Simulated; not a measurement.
Reactions of CH4MoO3 (`[CH3][Mo](=[O])(=[O])[OH]`).

Gas-phase electronic energies from the program, PBE0-D4/def2-TZVP geometries. CCSD(T)/CBS is the MP2 limit (def2-TZVPP, def2-QZVPP) plus CCSD(T) − MP2 in def2-TZVPP, frozen cores. This one scheme is used for every species. Functionals use def2-TZVPP. B3LYP here is the variant with VWN-RPA as its local correlation; programs differ in this. def2 core potentials past Kr. For Mo outer-core shells are correlated without core-valence functions, which leaves a few kJ/mol of doubt a bond. Each species was taken in one conformer, which may not be the lowest.

```
                                                                         reaction  B3LYP-D4 (kJ/mol)  PBE-D4 (kJ/mol)  PBE0-D4 (kJ/mol)  CCSD(T)/CBS(def2) (kJ/mol)
             `[CH3][Mo](=[O])(=[O])[OH]` + H₂O → `[O]=[Mo](=[O])([OH])[OH]` + CH₄               -112             -110              -105                         -96
`[CH3][Mo](=[O])(=[O])[OH]` + `CC1=CC1F` → `[O]=[Mo](=[O])([OH])[F]` + `CC1=CC1C`               -131             -133              -130                        -129
           `[CH3][Mo](=[O])(=[O])[OH]` + CH₄ → `[CH3][Mo]([CH3])(=[O])=[O]` + H₂O                131              126               123                         119
            `[CH3][Mo](=[O])(=[O])[OH]` + NH₃ → `[NH2][Mo](=[O])(=[O])[OH]` + CH₄                -83              -81               -78                         -73
              `[CH3][Mo](=[O])(=[O])[OH]` + H–F → `[O]=[Mo](=[O])([OH])[F]` + CH₄               -139             -139              -131                        -120
            `[CH3][Mo](=[O])(=[O])[OH]` + HCl → `[CH3][Mo](=[O])(=[O])[Cl]` + H₂O                -29              -30               -33                         -38
           `[CH3][Mo](=[O])(=[O])[OH]` + NH₃ → `[CH3][Mo]([NH2])(=[O])=[O]` + H₂O                 25               25                23                          19
 `[CH3][Mo](=[O])(=[O])[OH]` + `CB(C)F` → `[CH3][Mo]([CH3])(=[O])=[O]` + `CB(O)F`                -16              -14               -18                         -22
             `[CH3][Mo](=[O])(=[O])[OH]` + H–F → `[CH3][Mo](=[O])(=[O])[F]` + H₂O                -27              -28               -26                         -23
             `[CH3][Mo](=[O])(=[O])[OH]` + HCl → `[O]=[Mo](=[O])([OH])[Cl]` + CH₄               -142             -142              -139                        -135
```

Largest T1 diagnostic: 0.025, for `[CH3][Mo]([CH3])(=[O])=[O]`, so its coupled-cluster energy is less sure.

Wall times of runs on species here (2 to 13 atoms): CCSD(T)/def2-QZVPP single point (5 runs), 0.75 to 10 s each on 2 threads; PBE-D4/def2-TZVPP single point (18 runs), 0.2 to 7.5 s each on 2 to 4 threads; B3LYP-D4/def2-TZVPP single point (18 runs), 0.25 to 14 s each on 2 to 4 threads; MP2/def2-QZVPP single point (13 runs), 10 to 31 s each on 2 to 4 threads, plus one NVIDIA H100 GPU for one of the runs; PBE0-D4/def2-TZVP vibrational analysis (16 runs), 0.8 s to 2.4 min each on 2 to 4 threads; CCSD(T)/def2-TZVPP single point (18 runs), 0.25 s to 3.5 min each on 2 to 4 threads, plus one NVIDIA H100 GPU for one of the runs. They ran on various AMD EPYC, Arm Neoverse and Intel Xeon processors (where recorded). Some hosts and some GPUs were shared, and the program was a development build.
